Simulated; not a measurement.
A set of 12 reactions (ligand exchange), with CCSD(T)/CBS values in kJ/mol:

```
                                                                                     reaction      ΔE
                        `C[CH](F)[AlH2]` + `N[SiH2][SiH3]` → `[AlH2][NH][SiH2][SiH3]` + `CCF`  -146.3
        `[SiH3][CH2][GaH][Cl]` + `N[SiH2]O[SiH3]` → `[SiH3]N[SiH2]O[SiH3]` + `[CH3][GaH][Cl]`   -47.2
                                          `C[SiH2]C` + `CN[SiH3]` → `C[SiH2]N(C)[SiH3]` + CH₄   -66.7
`[SiH3][As]1C[SiH2]1` + `C[O][SnH]([OH])[Cl]` → `C[O][SnH]([Cl])[O][SiH3]` + `C1[SiH2][AsH]1`   -65.5
                                     `[SiH3][O][GaH][SH]` + NH₃ → `[NH2][GaH][O][SiH3]` + H₂S    49.2
          `OB(O[SiH3])O[SiH3]` + `F[SiH2]N[SiH3]` → `F[SiH2]N([SiH3])[SiH3]` + `OB(O)O[SiH3]`    22.2
      `CC(C)[NH][Zr]([Cl])([Cl])[Cl]` + `CC(C)N` → `CC(C)[NH][Zr]([Cl])([Cl])[NH]C(C)C` + HCl    90.0
                                   `C=[C]([AlH2])[SiH2]S` + NH₃ → `N[SiH2]S` + `C=[CH][AlH2]`   -21.5
               `CC(C)[NH][Zr]([Cl])([Cl])[Cl]` + NH₃ → `[NH2][Zr]([Cl])([Cl])[Cl]` + `CC(C)N`    19.1
                        `[CH3][AlH][SiH2][SnH3]` + `C=N` → `C=[N][SnH3]` + `[CH3][AlH][SiH3]`    49.7
                                        `CB(N)O[SiH3]` + `C=CNC` → `C=CN(C)[SiH3]` + `CB(N)O`    33.9
                                          `O[SiH](F)[SiH2]F` + H₂S → `F[SiH2][SiH](F)S` + H₂O    35.3
```

Isolated molecules relaxed with PBE0-D4/def2-TZVP; ΔE leaves out vibrations. CCSD(T)/CBS is the MP2 limit (def2-TZVPP, def2-QZVPP) plus CCSD(T) − MP2 in def2-TZVPP, frozen cores. This one scheme is used for every species. Functionals use def2-TZVPP. B3LYP here is the variant with VWN-RPA as its local correlation; programs differ in this. Elements past krypton have def2 core potentials. For As, Ga, Sn, Zr outer-core shells are correlated without core-valence functions, which leaves a few kJ/mol of doubt a bond. Scalar relativity is left out up to krypton. One conformer a species, not always the lowest. Close contacts that the SMILES don't draw, and that count in the energies: S···Al 2.57 Å in `C=[C]([AlH2])[SiH2]S`.

(1) Give the mean, mean absolute and largest difference (level minus CCSD(T)/CBS, kJ/mol) for: r2SCAN-D4, B3LYP-D4, ωB97X-V, ωB97M-V, B2PLYP, PBE, r2SCAN, HF/def2-TZVPP, CCSD(T)/def2-TZVPP, HF/def2-QZVPP, MP2/def2-QZVPP, SCS-MP2/def2-QZVPP, HF/CBS(def2), CCSD/CBS(def2). (Best estimate.)

The largest T1 diagnostic in the set is 0.015, for `[NH2][Zr]([Cl])([Cl])[Cl]` (customary mark 0.02).

CCSD(T)/CBS is a level of theory with its own doubt, and the functionals carry their triple-zeta basis error, so these figures describe this set and don't rank the functionals.

## Answers

(1) The program gave:
```
             level  mean  mean absolute  largest
         r2SCAN-D4   2.3            3.2      7.4
          B3LYP-D4   0.4            3.0      5.7
           ωB97X-V   0.4            3.2     -6.8
           ωB97M-V   0.7            2.4     -6.4
            B2PLYP   0.0            5.4    -10.1
               PBE   5.3            8.6     20.4
            r2SCAN   2.7            4.2     11.1
     HF/def2-TZVPP  -2.0           17.9    -39.4
CCSD(T)/def2-TZVPP  -0.8            2.2     -6.8
     HF/def2-QZVPP  -2.5           18.8    -40.5
    MP2/def2-QZVPP  -0.8            2.6      5.7
SCS-MP2/def2-QZVPP  -1.8            3.6     -8.3
      HF/CBS(def2)  -2.6           19.0    -40.6
    CCSD/CBS(def2)  -0.4            3.0     -7.5
```

Wall-clock times of runs on species here (2 to 27 atoms): PBE0-D4/def2-TZVPP single point (43 runs), 0.2 to 17 s each on 2 to 11 threads, plus one NVIDIA H100 GPU for 6 of the runs; r2SCAN-D4/def2-TZVPP single point (43 runs), 0.45 to 17 s each on 2 to 11 threads, plus one NVIDIA H100 GPU for 6 of the runs; wB97X-V/def2-TZVPP single point (43 runs), 0.45 to 26 s each on 2 to 11 threads, plus one NVIDIA H100 GPU for 6 of the runs; CCSD(T)/def2-QZVPP single point (10 runs), 0.95 to 39 s each on 2 threads, plus one NVIDIA H100 GPU for 4 of the runs; PBE0-D4/def2-TZVP relaxation (43 runs), 0.6 s to 4 min each on 2 to 11 threads, plus one NVIDIA H100 GPU for 9 of the runs; PBE0-D4/def2-TZVP vibrational analysis (35 runs), 0.8 s to 5.7 min each on 2 to 4 threads, plus one NVIDIA H100 GPU for 4 of the runs. They ran on various AMD EPYC, Arm Neoverse and Intel Xeon processors (where recorded). Some hosts and some GPUs were shared with other jobs. The program was a development build.
